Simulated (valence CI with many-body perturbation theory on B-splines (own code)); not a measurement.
Values are calculated unless marked as measured or tabulated.
# Ts¹⁰⁴⁺: what the settings do

Method: configuration interaction combined with many-body perturbation theory (CI+MBPT): three valence electrons over a frozen Dirac-Fock core [Ne], radial functions for each j: 6 s, 6 p, 5 d, 3 f, 1 g, with the one-electron correlation potential Σ1, the two-electron term Σ2, the three-electron term Σ3, Breit, model QED; selected CI, second order for the rest, scaled by the run's own slope (own B-spline code, finite nucleus).

No measured spectrum was set against this ion. As an estimate, large intervals hold to a few tenths of a per cent, small ones and those within an open d or f shell to about a per cent. The start configuration was taken from a lighter ion of the sequence.

The reference run has the lowest level (3s^2 3p1/2) J=1/2 and an ionisation energy of 22239.2 eV. Its largest variational space holds 2897 state functions.

Levels are named by their leading jj configuration (3d3/2^4 stands for four electrons in 3d with j = 3/2), which in mixed levels can hold well under half, so a name can repeat and another be missing. Letters in brackets count levels of one name in rising energy.

Changed runs:
A. orbitals per symmetry with explicit Σ2 and valence Breit (the others get mean screening factors) 5 → 3; scale of Σ2 1 → 0
B. highest l in the core sums 6 → 7
C. size limit of the variational space 10000 → 1500
D. factor on the speed of light 1 → 1.1 (bad on purpose)

Excitation energies of the reference run in eV, and shifts in cm⁻¹:

```
                     Level  Reference      A        B        C         D
        (3s 3p1/2^2) J=1/2      326.6  +2048     +5.1        0    +81577
        (3s^2 3p3/2) J=3/2     3919.6  -3655     -4.4     -1.8  -9058538
(3s 3p1/2 3p3/2) J=3/2 [a]     4183.2  -5366     +0.9     -0.4  -8950528
    (3s 3p1/2 3p3/2) J=5/2     4216.7  -3678     +0.5     -1.1  -8947520
(3s 3p1/2 3p3/2) J=3/2 [b]     4247.6  -2364     +8.4     -0.5  -8988285
    (3s 3p1/2 3p3/2) J=1/2     4271.3  +1113     +0.5     -0.2  -8955620
        (3s^2 3d3/2) J=3/2     4348.2  +4199      +25     -0.5  -9090193
(3s 3p1/2 3d3/2) J=3/2 [a]     4552.5  -3555      +34     -1.3  -8980043
     (3p1/2^2 3p3/2) J=3/2     4583.5   +973      +17     -1.7  -8921104
    (3s 3p1/2 3d3/2) J=5/2     4592.4  -1969      +38     -1.6  -9004268
    (3s 3p1/2 3d3/2) J=1/2     4650.8  +3512      +39     -0.2  -9044044
(3s 3p1/2 3d3/2) J=3/2 [b]     4673.7  +5463      +32     -2.1  -9017885
    Ionisation energy (eV)    22239.2  -0.48  -0.0016  -0.0001   -1282.4
```

Timing: 5 timed runs behind this took 7 to 9.4 s of wall time each (median 8.3 s), on one thread of Arm Neoverse V1. The hosts were shared with other jobs, which can slow a run.
